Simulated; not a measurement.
## Relative stability

The two ends of one reaction step of CH$_{5}$BF$_{3}$N, singlet (PBE0-D4/def2-TZVP).

A:

B1  (-1.164, 0.869, 0.227)
F2  (-0.137, -2.113, 1.411)
F3  (-1.924, 0.669, -0.837)
F4  (-1.681, 1.515, 1.261)
H5  (-0.119, -1.238, 1.064)
N6  (0.157, 0.377, 0.281)
C7  (0.896, -0.102, -0.880)
H8  (0.733, 0.726, 1.033)
H9  (1.561, -0.920, -0.599)
H10  (1.488, 0.694, -1.339)
H11  (0.191, -0.478, -1.620)
(Å)

B:

```xyz
11
angstrom
B -1.2364 0.2014 0.5250
F -1.6714 -1.0665 0.2362
F -1.5910 1.1367 -0.4130
F -1.4813 0.5911 1.8175
H 0.7177 -0.5296 1.1667
N 0.4176 0.1169 0.4420
C 0.9350 -0.2945 -0.8727
H 0.7736 1.0335 0.6995
H 2.0245 -0.3338 -0.8756
H 0.5858 0.4191 -1.6160
H 0.5260 -1.2745 -1.1095
```

Computed with an electronic-structure code (basis: def2-TZVPP); correlated methods freeze the cores. B3LYP uses VWN-RPA correlation.

Problem. Which structure is lower at CCSD(T), and by how much? (Judge from chemistry; the value comes from the calculation.)

Solution. Computed: B, by 115.0 kJ/mol (electronic energy, against the other). By their contacts, A is a complex of CH₄BF₂N ([CH3][NH][B]([F])[F]) + HF and B is CH₅BF₃N ([CH3][NH2][B]([F])([F])[F]).

All methods give the same order:

| method | E(B) − E(A) (kJ/mol) |
| --- | --- |
| SPW92 | -116.4 |
| PBE-D4 | -97.8 |
| BLYP-D4 | -90.8 |
| r2SCAN-D4 | -113.8 |
| B97M-V | -113.0 |
| PBE0-D4 | -107.8 |
| B3LYP-D4 | -100.6 |
| r2SCAN0-D4 | -118.3 |
| BHLYP-D4 | -112.9 |
| CAM-B3LYP-D4 | -109.9 |
| wB97X-V | -114.5 |
| wB97M-V | -112.2 |
| B2PLYP | -105.8 |
| PBE-QIDH | -115.9 |
| RPA on PBE | -114.9 |
| HF | -112.8 |
| MP2 | -111.7 |
| CCSD | -115.9 |
| CCSD(T) | -115.0 |

The T1 diagnostic stays at or below 0.011.

Labels in which every atom is bracketed show which atoms are joined, not bond orders.

For scale, one of the runs: CCSD(T)/def2-TZVPP, 256 basis functions, launched by `dft run in.yaml --threads 8 --pin off --events-out ev --progress --plain --max-ram 19148MiB`. Hardware: 8 CPU threads of an Arm Neoverse V2, shared host. Wall time 2.4 min; peak host memory 6.7 GiB.
